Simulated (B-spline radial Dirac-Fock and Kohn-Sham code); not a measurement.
**How the binding energies of Db⁵⁺ add up**

System: Db⁵⁺, configuration [Rn] 5f14 (predicted ground configuration); nuclear rms radius 5.9599 fm (A = 268).

Input of the calculation (task.json; shells as n, l, electrons):

```json
{"items": [{
  "Z": 105,
  "q": 5,
  "cfg": [[1, 0, 2], [2, 0, 2], [2, 1, 6], [3, 0, 2], [3, 1, 6], [3, 2, 10], [4, 0, 2], [4, 1, 6], [4, 2, 10], [4, 3, 14], [5, 0, 2], [5, 1, 6], [5, 2, 10], [5, 3, 14], [6, 0, 2], [6, 1, 6]],
  "A": 268,
  "rrms": 5.9599,
  "do": ["binding"]
}]}
```

Run with: `python xray_run.py task.json out`

The computed values come from a radial B-spline solver: Dirac-Fock ΔSCF + Breit + QED. Correlation and solid-state effects are left out. Energies are counted from the vacuum level.

All terms are in eV, carry their sign (relaxation lowers the binding energy) and add up to the binding energy; ⟨r⟩ is the mean radius of the orbital in the initial state.

| subshell | −ε (Koopmans) | relaxation | Gaunt | retardation | self-energy | vacuum polarisation | binding energy | ⟨r⟩ (bohr) |
| --- | --- | --- | --- | --- | --- | --- | --- | --- |
| K (1s) | 162093.0 | -119.54 | -854.84 | 83.22 | -600.31 | 186.03 | 160787.5 | 0.011 |
| L1 (2s) | 32197.8 | -71.24 | -112.77 | 9.34 | -108.63 | 33.41 | 31947.9 | 0.045 |
| L2 (2p1/2) | 31191.5 | -78.34 | -187.27 | 15.22 | -18.22 | 6.48 | 30929.4 | 0.036 |
| L3 (2p3/2) | 23613.8 | -68.78 | -108.35 | 27.98 | -10.05 | -0.90 | 23453.7 | 0.048 |
| M1 (3s) | 8599.3 | -41.35 | -23.91 | 2.14 | -25.43 | 8.00 | 8518.7 | 0.119 |
| M2 (3p1/2) | 8133.0 | -43.40 | -38.79 | 2.45 | -4.99 | 1.74 | 8050.0 | 0.111 |
| M3 (3p3/2) | 6313.6 | -38.12 | -21.84 | 5.95 | -2.87 | -0.29 | 6256.4 | 0.133 |
| M4 (3d3/2) | 5599.6 | -42.43 | -16.94 | 1.77 | 1.36 | -0.32 | 5543.1 | 0.114 |
| M5 (3d5/2) | 5266.8 | -40.85 | -12.03 | 1.93 | 0.57 | -0.29 | 5216.2 | 0.120 |
| N1 (4s) | 2448.9 | -20.53 | -6.01 | 0.55 | -7.11 | 2.26 | 2418.1 | 0.257 |
| N2 (4p1/2) | 2227.8 | -20.90 | -9.79 | 0.57 | -1.28 | 0.48 | 2196.9 | 0.253 |
| N3 (4p3/2) | 1718.0 | -18.09 | -4.93 | 1.52 | -0.71 | -0.10 | 1695.7 | 0.293 |
| N4 (4d3/2) | 1373.6 | -18.69 | -3.13 | 0.27 | 0.42 | -0.10 | 1352.3 | 0.285 |
| N5 (4d5/2) | 1285.5 | -17.93 | -1.90 | 0.33 | 0.21 | -0.10 | 1266.1 | 0.297 |
| N6 (4f5/2) | 832.6 | -19.33 | -0.31 | -0.11 | 0.41 | -0.08 | 813.2 | 0.277 |
| N7 (4f7/2) | 807.7 | -18.93 | 0.26 | -0.10 | 0.32 | -0.08 | 789.2 | 0.283 |
| O1 (5s) | 646.9 | -8.61 | -1.50 | 0.13 | -1.96 | 0.63 | 635.6 | 0.520 |
| O2 (5p1/2) | 550.9 | -8.31 | -2.39 | 0.12 | -0.31 | 0.12 | 540.2 | 0.533 |
| O3 (5p3/2) | 414.7 | -6.58 | -1.06 | 0.37 | -0.15 | -0.03 | 407.2 | 0.613 |
| O4 (5d3/2) | 272.9 | -5.80 | -0.48 | 0.04 | 0.12 | -0.03 | 266.8 | 0.664 |
| O5 (5d5/2) | 252.5 | -5.33 | -0.21 | 0.05 | 0.07 | -0.03 | 247.1 | 0.690 |
| O6 (5f5/2) | 89.13 | -3.54 | 0.13 | -0.04 | 0.08 | -0.02 | 85.75 | 0.869 |
| O7 (5f7/2) | 85.58 | -3.32 | 0.21 | -0.04 | 0.07 | -0.02 | 82.49 | 0.893 |
| P1 (6s) | 150.8 | -1.48 | -0.30 | 0.02 | -0.44 | 0.14 | 148.7 | 1.117 |
| P2 (6p1/2) | 117.0 | -1.30 | -0.43 | 0.01 | -0.06 | 0.02 | 115.3 | 1.204 |
| P3 (6p3/2) | 90.80 | -0.73 | -0.16 | 0.06 | -0.01 | -0.01 | 89.94 | 1.427 |

For the deepest level, K (1s), the Breit terms make up -0.480 % of the binding energy, QED -0.258 % and orbital relaxation -0.074 %.

Spin-orbit splittings: 2p 7475.7 eV, 3p 1793.6 eV, 3d 326.9 eV, 4p 501.3 eV, 4d 86.19 eV, 4f 23.94 eV, 5p 132.9 eV, 5d 19.72 eV.

Going to the tabulated ground configuration of the next ion removes an electron from O7 (5f7/2), computed at 82.49 eV. NIST lists 86 ± 2 eV as the ionisation energy of this species (theoretical), +3.51 eV from the computed value.
